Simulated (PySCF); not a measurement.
## Inner-shell spinors of the heavy atoms in 1-fluoro-3-iodobenzene, C₆H₄FI

Atom-mapped SMILES (the numbers label the heavy atoms): `[F:1][c:2]1[cH:3][cH:4][cH:5][c:6]([I:7])[cH:8]1`; H(Xn) means a hydrogen on atom n.

Method: core levels at PBE/pcJ-1 (dyall-v2z on I), no solvent, Gaussian nuclear model, PBE0-D3(BJ)/def2-SVP geometry; PySCF 2.14.0.

Spinor energies are not binding energies: they lack relaxation and carry the functional's self-interaction error, while the splittings of deep shells compare well with spectra.

**Question.** List the spinor energies −ε of I7 between 25 eV and 9 keV with their spin–orbit splittings (2c X2C, spin–orbit coupling included (SNSO)).

**Answer.** 
```tsv
shell	−ε (eV)	splitting (eV)
2s	5085.2	
2p1/2	4770.2	296.96
2p3/2	4473.3	
3s	1026.1	
3p1/2	896.2	56.07
3p3/2	840.1	
3d3/2	611.5	11.63
3d5/2	599.8	
4s	179.70	
4p1/2	134.39	10.94
4p3/2	123.45	
4d3/2	50.70	1.72
4d5/2	48.98
```

**Question.** What binding energies does ΔSCF with one localised hole give?

**Answer.** 
```
atom   line  binding energy (eV)  −ε less binding energy (eV)  partner line (eV)
  I7  3d5/2               622.43                       -22.61       3d3/2 634.06
  I7  4d5/2                56.11                        -7.13        4d3/2 57.83
```

−ε falls short of the binding energy where the functional's self-interaction lifts the orbital by more than relaxation lowers the ion. The partner line adds the orbital splitting. Absolute values are off by a few eV, shifts between compounds are better.

Run time: the PySCF run behind this (12 atoms in its input) took 2 min of wall time on one thread of Arm Neoverse V2, with a peak memory of 1.6 GiB. The host was shared with other jobs.
